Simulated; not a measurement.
Input (B3LYP-D3(BJ)/def2-TZVP):

Input:
```yaml
crystal:
  periodic: [false, false, false]
  atoms:
    - {symbol: Cd, position_ang: [-0.59928233, -0.47408475, -0.77323334]}
    - {symbol: F, position_ang: [0.56872021, 0.49335638, 0.71409611]}
basis:
  gaussian:
    orbitals: def2-TZVP
hamiltonian:
  xc: b3lyp
  dispersion: d3bj
magnetization: {spin_polarized: true, initial_magnetization: 1}
relax: {f_tol: 0.002, max_steps: 150}
```

End of the output:

```
the calculation of the forces begins
reference -7284.51071595 eV, -267.7008311924 hartree; 15, 14 occupied and 56, 57 virtual orbitals, 554 factors
relax step   3: F+E_penalty+E_count = -7284.53773622 eV  Δ(F+E_penalty+E_count) = -1.875e-3 eV  max|allowed force component| = 2.110e-2 eV/Å  Δτ_max = 0.0096 Å  (33 SCF iters, accepted)
these checks for a lower state are left out or cut short: starts, cluster_reference, orbital_swaps, neighbouring_geometries, increment
integrals: 0.01 GiB planned
554 factors; their error is unknown
mean field: 0.20 GiB planned
mean field -7284.51056800 eV, -267.7008257553 hartree, gradient 2.3e-5 eV, S^2 0.752555; 0 other end points of the search recorded, 0 dependent functions left out
the calculation of the forces begins
reference -7284.51073757 eV, -267.7008319869 hartree; 15, 14 occupied and 56, 57 virtual orbitals, 554 factors
relax step   4: F+E_penalty+E_count = -7284.53776689 eV  Δ(F+E_penalty+E_count) = -3.067e-5 eV  max|allowed force component| = 5.593e-3 eV/Å  Δτ_max = 0.0014 Å  (35 SCF iters, accepted)
these checks for a lower state are left out or cut short: starts, cluster_reference, orbital_swaps, neighbouring_geometries, increment
integrals: 0.01 GiB planned
554 factors; their error is unknown
mean field: 0.20 GiB planned
mean field -7284.51057226 eV, -267.7008259120 hartree, gradient 2.2e-5 eV, S^2 0.752551; 0 other end points of the search recorded, 0 dependent functions left out
the calculation of the forces begins
reference -7284.51074184 eV, -267.7008321440 hartree; 15, 14 occupied and 56, 57 virtual orbitals, 554 factors
relax step   5: F+E_penalty+E_count = -7284.53776924 eV  Δ(F+E_penalty+E_count) = -2.343e-6 eV  max|allowed force component| = 3.153e-6 eV/Å  Δτ_max = 0.0003 Å  (34 SCF iters, accepted)
integrals: 0.01 GiB planned
554 factors; their error is unknown
mean field: 0.20 GiB planned
mean field evaluation 64: about -7284.4368 eV, gradient 1.1e-1 eV
mean field -7284.51057226 eV, -267.7008259120 hartree, gradient 2.2e-5 eV, S^2 0.752551; 1 other end points of the search recorded, 0 dependent functions left out
the calculation of the forces begins
reference -7284.51074184 eV, -267.7008321440 hartree; 15, 14 occupied and 56, 57 virtual orbitals, 554 factors
Total energy: -7284.53793882 eV, -267.7018316143 hartree
Atom 0 at    -0.570542    -0.450280    -0.736636 Å, force     0.000002     0.000002     0.000003 eV/Å
Atom 1 at     0.539980     0.469551     0.677498 Å, force    -0.000002    -0.000002    -0.000003 eV/Å
Dipole moment:    -0.432729    -0.358424    -0.551036 e Å
```

The spin state was set by rule; other spins were not relaxed.
